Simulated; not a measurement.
**Which is lower?**

The two ends of one reaction step of CH₉NOSi, singlet (PBE0-D4/def2-TZVP).

A:

```
13
angstrom
Si -0.5132 1.6194 1.0721
O 0.3518 -0.6315 -1.6449
C -0.2687 -1.8475 -1.3245
H -1.6141 0.6255 1.1045
H -0.6419 2.5219 -0.0961
H -0.5905 2.4381 2.3158
H 0.6446 -0.2139 -0.8178
N 0.9760 0.7383 0.8814
H 0.4217 -2.5636 -0.8569
H -0.6314 -2.2931 -2.2527
H -1.1315 -1.7177 -0.6562
H 1.1905 0.0414 1.5811
H 1.8066 1.2827 0.6940
```

B:

```csv
atom,x (Å),y (Å),z (Å)
Si1,-1.1906,0.6244,0.4301
O2,-0.3652,-0.7680,0.0904
C3,-0.6290,-1.5015,-1.0820
H4,-2.6493,0.3304,0.2878
H5,-0.8627,1.7171,-0.5211
H6,-0.8953,0.9960,1.8287
H7,1.7344,0.1066,0.6124
N8,1.9393,1.0847,0.7810
H9,-0.0792,-2.4432,-1.0309
H10,-0.3043,-0.9580,-1.9775
H11,-1.6968,-1.7295,-1.1837
H12,2.3928,1.1547,1.6831
H13,2.6058,1.3863,0.0815
```

Program: an electronic-structure code. Basis: def2-TZVPP. Cores are frozen in the correlated methods. B3LYP uses VWN-RPA correlation.

Which structure is lower at CCSD(T), and by how much? (To be estimated.)

By the calculation: B, by 8.14 kcal/mol (electronic energy, against the other). By their contacts, A is a complex of SiNH₅ ([NH2][SiH3]) + CH₄O ([CH3][OH]) and B is a complex of CH₆OSi ([CH3][O][SiH3]) + NH₃.

All methods give the same order:

| method | E(B) − E(A) (kcal/mol) |
| --- | --- |
| SPW92 | -5.57 |
| PBE-D4 | -6.26 |
| BLYP-D4 | -7.84 |
| r2SCAN-D4 | -7.81 |
| B97M-V | -9.12 |
| PBE0-D4 | -6.63 |
| B3LYP-D4 | -8.00 |
| r2SCAN0-D4 | -7.82 |
| BHLYP-D4 | -8.75 |
| CAM-B3LYP-D4 | -8.07 |
| wB97X-V | -7.99 |
| wB97M-V | -8.21 |
| B2PLYP | -8.04 |
| PBE-QIDH | -7.39 |
| RPA on PBE | -8.33 |
| HF | -9.60 |
| MP2 | -8.25 |
| CCSD | -8.34 |
| CCSD(T) | -8.14 |

No T1 diagnostic of these runs exceeds 0.010.

Labels in which every atom is bracketed show which atoms are joined, not bond orders.

For scale, one of the runs: CCSD(T)/def2-TZVPP, 261 basis functions, launched by `dft run in.yaml --threads 4 --pin off --events-out ev --progress --plain --max-ram 9574MiB`. Hardware: 4 CPU threads of an Arm Neoverse V2, shared host. Wall time 2.1 min; peak host memory 6.2 GiB.
